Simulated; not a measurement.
Reactions of `OBOCF`.

Gas-phase electronic energies from the program, PBE0-D4/def2-TZVP geometries. CBS: MP2 limit from def2 TZ/QZ plus the TZ coupled-cluster correction, frozen cores. This one scheme is used for every species. DFT in def2-TZVPP. For Ga outer-core shells are correlated without core-valence functions, which leaves a few kJ/mol of doubt a bond. Scalar relativity is left out up to krypton. Each species was taken in one conformer, which may not be the lowest. Close contacts that the SMILES don't draw, and that count in the energies: Ga···O 2.21 Å in `OB[NH][GaH2]`; S···B 2.14 Å in `BCSBO`.

```csv
reaction,CCSD(T)/CBS(def2) (kcal/mol)
`OBOCF` + `[NH2][GaH2]` → `OB[NH][GaH2]` + `OCF`,7.2
`OBOCF` + `BCS` → `BCSBO` + `OCF`,5.9
`OBOCF` + `O[SiH2]O` → `O[SiH2]OCF` + `OBO`,?
`OBOCF` + `NCS` → `OBNCS` + `OCF`,?
`OBOCF` + `N#CO` → `N#COBO` + `OCF`,0.8
`OBOCF` + `OBF` → `OBOBF` + `OCF`,4.7
`OBOCF` + `[NH2][AlH2]` → `OB[NH][AlH2]` + `OCF`,6.5
```

Question: Fill in the missing values. (Best estimate.)

Answer: The calculation gave: `OBOCF` + `O[SiH2]O` → `O[SiH2]OCF` + `OBO`: +0.1 kcal/mol; `OBOCF` + `NCS` → `OBNCS` + `OCF`: +2.0 kcal/mol.

Largest T1 diagnostic: 0.015, for `N#COBO`.

Wall times of runs on species here (4 to 11 atoms): PBE0-D4/def2-TZVPP single point (17 runs), 0.45 to 4.9 s each; PBE0-D4/def2-TZVP vibrational analysis (13 runs), 11 s to 2.4 min each. They ran on 2 to 4 threads of various AMD EPYC and Arm Neoverse processors (where recorded). Some hosts were shared, and the program was a development build.
